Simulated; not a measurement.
The numbers below are computed, except where a source is named.
The livermorium ion Lv0.1+, 115.9 electrons, occupied as [Rn] 5f14 6d9.9 7s2 7p4 (fractional occupations, a model configuration).

Code: a radial shooting solver on a logarithmic mesh with Libxc functionals. Model: scalar-relativistic Kohn-Sham, SCAN, spin-unpolarised, spherical densities, finite nucleus; meta-GGA in the generalised Kohn-Sham scheme; Fermi nuclear charge, rms radius 6.12 fm (estimated from 0.836 A^(1/3) + 0.57 fm).

Energy parts (Ry):
part                        energy
total                 -103305.8099
kinetic                141468.7890
electron-nucleus      -279518.0450
Hartree                 36206.0818
exchange-correlation    -1462.6356

Orbitals (lengths in bohr, moments of r in powers of bohr):
orbital,occ.,eigenvalue (Ry),<r>
1s,2,-15596.19,0.009131
2s,2,-3238.135,0.03840
2p,6,-2364.888,0.03965
3s,2,-877.6840,0.1008
3p,6,-645.5455,0.1118
3d,10,-514.9325,0.1037
4s,2,-256.7260,0.2150
4p,6,-181.7011,0.2444
4d,10,-131.8899,0.2529
4f,14,-87.16122,0.2393
5s,2,-69.62896,0.4224
5p,6,-44.54207,0.4922
5d,10,-26.08280,0.5519
5f,14,-9.39565,0.6394
6s,2,-14.07125,0.8444
6p,6,-7.05087,1.052
6d,9.9,-2.04992,1.402
7s,2,-1.64856,1.961
7p,4,-0.44983,2.999

The highest occupied level is 7p at -6.120 eV. Summed over all electrons, <r^2> = 95.30 bohr^2, which gives a Langevin (diamagnetic) susceptibility term of -75.5 x 10^-6 cm^3/mol. The electron density at the nucleus is 5.914e+07 e/bohr^3 (large components only). The density falls to 0.001 e/bohr^3 at r = 4.87 bohr.

Time and hardware: the run behind this took 0.17 s of wall time on one thread (processor not recorded).
